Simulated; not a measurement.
Someone meant to run MP2/STO-3G run with an electronic-structure code on C6H8, charge +1, doublet (typed; the unrestricted solution is spin-contaminated), at a GFN2-xTB geometry (a state made from the parent by changing its charge; the spin is typed, not shown lowest).

Here is a job for the program.
Input:
```yaml
crystal:
  periodic: [false, false, false]
  atoms:
    - {symbol: C, position_ang: [0.33777859, -1.27119403, 0.50830410]}
    - {symbol: C, position_ang: [1.38619386, -0.46392341, 0.15904041]}
    - {symbol: C, position_ang: [1.15760842, 0.83601018, -0.35083035]}
    - {symbol: C, position_ang: [-0.11673432, 1.30352659, -0.52496973]}
    - {symbol: C, position_ang: [-1.31124526, 0.51800755, -0.20693935]}
    - {symbol: C, position_ang: [-1.06417492, -0.86546475, 0.38603412]}
    - {symbol: H, position_ang: [0.52791845, -2.25931872, 0.90506448]}
    - {symbol: H, position_ang: [2.40255978, -0.81093719, 0.27238558]}
    - {symbol: H, position_ang: [2.00489873, 1.45562446, -0.60468586]}
    - {symbol: H, position_ang: [-0.16460976, 1.60130480, -0.64468895]}
    - {symbol: H, position_ang: [-1.91711012, 0.44762770, -1.12389881]}
    - {symbol: H, position_ang: [-1.95544290, 1.11993296, 0.45097914]}
    - {symbol: H, position_ang: [-1.59954793, -1.63992818, -0.18295065]}
    - {symbol: H, position_ang: [-1.52351506, -0.95089445, 1.38330471]}
basis:
  gaussian:
    orbitals: STO-3G
total_charge: 1
magnetization: {spin_polarized: true, initial_magnetization: 1}
correlation: {method: mp2}
```

Output, abridged:

```
Functional definition: HF
532 factors; integrals over basis functions are off by at most 4.2e-5 eV
mean field evaluation 1: about -6139.6273 eV, gradient 1.6e1 eV
mean field evaluation 2: about -6139.9214 eV, gradient 1.6e1 eV
mean field evaluation 4: about -6142.1764 eV, gradient 2.6e0 eV
mean field evaluation 8: about -6142.5141 eV, gradient 2.3e-1 eV
mean field -6142.51748680 eV, -225.7333540922 hartree, gradient 2.0e-6 eV, S^2 0.986019; 0 other end points of the search recorded, 0 dependent functions left out
6 core orbitals not correlated
reference -6142.51748680 eV, -225.7333540922 hartree; 16, 15 occupied and 16, 17 virtual orbitals, 532 factors
second order -7.51624876 eV of doubles, -0.00000000 eV of singles
Total energy: -6150.03373556 eV, -226.0095711392 hartree
```

Why isn't this the intended calculation, and what should change?

Two atoms were placed far too close. The run ends without an error, but with the wrong result: -226.00957 Eh against -229.14242 Eh for the correct input (3.13 Eh). Signs: <S^2> 0.99 in place of 0.88. Mend: move them back to a bonding distance.
```diff
-    - {symbol: H, position_ang: [-0.16460976, 1.60130480, -0.64468895]}
+    - {symbol: H, position_ang: [-0.27631911, 2.29612063, -0.92403381]}
```
